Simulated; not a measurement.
One change: `C[SiH2][CH2][GeH3]` becomes `C[SiH2]CF`.

PBE0-D4/def2-TZVP geometries, multiplicity 1. Each molecule was computed in one conformer, which needn't be the lowest.

Scalar relativity is left out up to krypton.

| property | `C[SiH2][CH2][GeH3]` |
| --- | --- |
| size of the dipole moment (ωB97M-V/def2-TZVPP) / D | 0.66 |
| LUMO energy (ωB97M-V/def2-TZVPP) / eV | 2.17 |
| HOMO–LUMO gap (PBE0/def2-TZVPP) / eV | 9.06 |
| HOMO energy (PBE/def2-TZVPP) / eV | -7.20 |
| HOMO energy (ωB97M-V/def2-TZVPP) / eV | -10.58 |
| size of the dipole moment (PBE/def2-TZVPP) / D | 0.68 |

Question: Give the same properties after the change, and the shifts. (Estimate.)

Answer: Computed: 
| property | `C[SiH2]CF` | shift |
| --- | --- | --- |
| size of the dipole moment (ωB97M-V/def2-TZVPP) / D | 1.45 | 0.79 |
| LUMO energy (ωB97M-V/def2-TZVPP) / eV | 2.24 | 0.07 |
| HOMO–LUMO gap (PBE0/def2-TZVPP) / eV | 9.19 | 0.13 |
| HOMO energy (PBE/def2-TZVPP) / eV | -6.94 | 0.26 |
| HOMO energy (ωB97M-V/def2-TZVPP) / eV | -10.76 | -0.18 |
| size of the dipole moment (PBE/def2-TZVPP) / D | 1.32 | 0.64 |

Dipoles are sizes alone; their direction can turn.

Positive LUMOs are unbound, so they and the gaps depend on the basis.

Wall times of runs on species here (11 to 14 atoms): PBE0-D4/def2-TZVPP single point (2 runs), 2.3 to 3.8 s each on 2 threads, plus one NVIDIA H100 GPU for one of the runs; PBE0-D4/def2-TZVP vibrational analysis, 3.1 min on 2 threads. They ran on AMD EPYC 7R13 or Arm Neoverse V1. The hosts and some GPUs were shared, so the times are rough. The program was a development build.
